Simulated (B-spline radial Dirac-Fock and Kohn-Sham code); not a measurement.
## Scattering functions of Np²⁸⁺

System: neptunium as Np²⁸⁺, [Kr] 4d10 4f14 5s2 5p3.

Model: Dirac-Fock densities. Program: an atomic code on a B-spline grid. f₀ is the Fourier transform of the spherical electron density, S the Waller-Hartree incoherent function, and s = sin θ/λ.

```csv
s (Å⁻¹),f₀,S
0,65.000,0.000
0.05,64.872,0.111
0.1,64.492,0.439
0.15,63.868,0.969
0.2,63.013,1.679
0.25,61.946,2.541
0.3,60.688,3.523
0.35,59.264,4.596
0.4,57.700,5.730
0.45,56.023,6.900
0.5,54.260,8.087
0.6,50.578,10.451
0.7,46.838,12.748
0.8,43.184,14.945
0.9,39.716,17.034
1,36.492,19.012
1.1,33.543,20.882
1.2,30.872,22.650
1.4,26.332,25.911
1.6,22.753,28.868
1.8,19.988,31.595
2,17.885,34.145
2.5,14.538,39.820
3,12.418,44.328
3.5,10.586,47.688
4,8.915,50.217
5,6.474,53.860
6,5.215,56.406
```

f₀ starts at the number of electrons, 65, and has fallen to half at s ≈ 1.14 Å⁻¹. The sum of ⟨r²⟩ over the electrons is 6.940 bohr².

Values without a named source are computed, but for edge energies of neutral atoms, which are taken from tables.
